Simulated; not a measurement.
Kinetic energies: the exact non-interacting value of the Kohn-Sham orbitals and orbital-free approximations, in hartree. Species: C2+ [He] 2s2; Kr13+ [Ar] 3d5; K+ [Ar]; Rn [Rn]. Calculated with a radial shooting solver on a logarithmic mesh with Libxc functionals: non-relativistic Kohn-Sham, exchange-only PBE, spin-polarised, spherical densities, point nucleus. Every spin shell is full or empty, so the densities are truly spherical. Functionals are evaluated on that one density, not self-consistently.

[
 {"functional": "exact", "C2+": "36.3654", "Kr13+": "2676.62", "K+": "598.823", "Rn": "21865.3"},
 {"functional": "Thomas-Fermi", "C2+": "32.548", "Kr13+": "2513.4", "K+": "556.97", "Rn": "20882"},
 {"functional": "von Weizsacker", "C2+": "32.968", "Kr13+": "1290.6", "K+": "344.54", "Rn": "7553.0"},
 {"functional": "TF + vW", "C2+": "65.516", "Kr13+": "3804.0", "K+": "901.51", "Rn": "28436"},
 {"functional": "TF + vW/5", "C2+": "39.142", "Kr13+": "2771.5", "K+": "625.88", "Rn": "22393"},
 {"functional": "LC94", "C2+": "36.218", "Kr13+": "2676.6", "K+": "599.59", "Rn": "21874"},
 {"functional": "APBEK", "C2+": "36.227", "Kr13+": "2678.6", "K+": "600.31", "Rn": "21879"},
 {"functional": "revAPBEK", "C2+": "36.514", "Kr13+": "2684.9", "K+": "602.24", "Rn": "21907"},
 {"functional": "Perdew 92", "C2+": "36.218", "Kr13+": "2657.1", "K+": "595.33", "Rn": "21723"},
 {"functional": "Thakkar", "C2+": "36.294", "Kr13+": "2663.6", "K+": "597.95", "Rn": "21694"},
 {"functional": "Pearson", "C2+": "34.705", "Kr13+": "2644.5", "K+": "590.41", "Rn": "21690"},
 {"functional": "LKT", "C2+": "55.192", "Kr13+": "3291.1", "K+": "769.63", "Rn": "25253"},
 {"functional": "PG1", "C2+": "52.539", "Kr13+": "3165.1", "K+": "736.28", "Rn": "24504"},
 {"functional": "DePristo-Kress", "C2+": "35.711", "Kr13+": "2674.0", "K+": "599.19", "Rn": "21825"},
 {"functional": "Ernzerhof", "C2+": "36.930", "Kr13+": "2668.1", "K+": "598.54", "Rn": "21766"}
]

Timing: 4 timed runs behind this took 0.07 to 0.26 s of wall time each, on one thread (processor not recorded).
